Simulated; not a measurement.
Results of a calculation; reference values are marked as such.
Species: the indium ion In3+. Configuration: [Ar] 3d10 4s2 4p5 4d10 5d1 (not the ground configuration).

Code: a radial shooting solver on a logarithmic mesh with Libxc functionals. Model: scalar-relativistic Kohn-Sham, PBEsol, spin-unpolarised, spherical densities, finite nucleus; Fermi nuclear charge, rms radius 4.6156 fm.

Energy parts (hartree):
part                        energy
total                  -5873.29840
kinetic                 6121.12860
electron-nucleus      -14135.41752
Hartree                 2296.36248
exchange-correlation    -155.37196

Orbitals (lengths in bohr, moments of r in powers of bohr; r(max) is where P^2 peaks):
| orbital | occ. | eigenvalue (hartree) | r(max) | <r> | <1/r> |
|---|---|---|---|---|---|
| 1s | 2 | -1020.996 | 0.01923 | 0.02972 | 51.83 |
| 2s | 2 | -154.2233 | 0.1087 | 0.1286 | 11.81 |
| 2p | 6 | -138.6221 | 0.08693 | 0.1122 | 11.38 |
| 3s | 2 | -30.52792 | 0.3157 | 0.3488 | 4.180 |
| 3p | 6 | -25.41714 | 0.3089 | 0.3472 | 3.981 |
| 3d | 10 | -17.47266 | 0.2581 | 0.3243 | 3.754 |
| 4s | 2 | -5.89613 | 0.7674 | 0.8420 | 1.646 |
| 4p | 5 | -4.35661 | 0.8121 | 0.9101 | 1.496 |
| 4d | 10 | -2.11410 | 0.9152 | 1.105 | 1.200 |
| 5s | 0 | -1.38789 | 1.902 | 2.123 | 0.6137 |
| 5p | 0 | -1.04942 | 2.201 | 2.485 | 0.5186 |
| 5d | 1 | -0.63096 | 3.143 | 3.454 | 0.3686 |

The highest occupied level is 5d at -17.169 eV. The configuration is held as typed, so some empty levels lie below it. Summed over all electrons, <r^2> = 36.56 bohr^2, which gives a Langevin (diamagnetic) susceptibility term of -29 x 10^-6 cm^3/mol.

Cost: the calculation behind this took 0.15 s of wall time on one thread of Arm Neoverse N1. The host was shared, so the time is rough.
